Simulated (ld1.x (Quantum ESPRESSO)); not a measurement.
americium (Am): RRKJ pseudisation with LDA (PZ), fully relativistic reference atom.

ld1.x (Quantum ESPRESSO) 7.5 was run on this input:

```
&input
   title='Am', zed=95., rel=2, dft='PZ', iswitch=3,
   config='[Rn] 5f6 6d1 7s2 7p0', rel_dist='average',
   nld=5, rlderiv=4.10, eminld=-6.0, emaxld=5.0, deld=0.02
 /
 &inputp
   pseudotype=2, tm=.false., lloc=-2, rcloc=2.55,
   nlcc=.true., new_core_ps=.true., rcore=0.75,
   file_pseudopw='Am.UPF', file_wfcaegen='ae.wfc', file_wfcncgen='nc.wfc', file_beta='beta', file_chi='chi'
 /
3
6S  1  0   2.00   0.00  1.30  1.30  0.0
6P  2  1   6.00   0.00  1.60  1.60  0.0
6D  3  2   1.00   0.00  3.80  3.80  0.0
 &test
   configts(1)='6s2 6p6 6d1 7s2 7p0'
 /
```

Command:

```bash
ld1.x < Am.in > Am.out
```

Output (shortened: banner, matrices, multipoles, cross overlaps and the repeated all-electron block are left out):

```
[... start of the log left out ...]

      Generating local potential from pseudized AE potential:
      Matching radius rcloc =   2.5500
      Enforcing V''(0)=0 (lloc=-2)

      Local pseudo, rcloc= 2.576 Estimated cut-off energy=     4.91 Ry

      Computing core charge for nlcc:

       r > 0.76 : true rho core
      Core charge pseudized with two Bessel functions
      Integrated core pseudo-charge :  36.02

     Fully relativistic calculation: |psi|^2

     Wfc 6S LC norm =  0.99966096 SC norm =  0.00033904 missing  0.00000000

     Wfc 6P LC norm =  0.99972915 SC norm =  0.00027084 missing  0.00000000

     Wfc 6P LC norm =  0.99980109 SC norm =  0.00019889 missing  0.00000002

     Wfc 6D LC norm =  0.99993142 SC norm =  0.00006857 missing  0.00000001

     Wfc 6D LC norm =  0.99994197 SC norm =  0.00005655 missing  0.00000148
     Message from routine compute phi:
     negative determinant

      ld=  -0.224886 f2ae  3.989815 faenor  0.457282
           0        1294        1293   99.099372407981818

 %%%%%%%%%%%%%%%%%%%%%%%%%%%%%%%%%%%%%%%%%%%%%%%%%%%%%%%%%%%%%%%%%%%%%%%%%%%%%%
     Error in routine compute_chi (1):
     n is too large
 %%%%%%%%%%%%%%%%%%%%%%%%%%%%%%%%%%%%%%%%%%%%%%%%%%%%%%%%%%%%%%%%%%%%%%%%%%%%%%

     stopping ...
```

The run stopped because the Bessel-function wave could not be built (negative determinant in compute_phi), and the routine for χ then failed on it.

The run took about 0.25 s on one core of a shared server CPU.
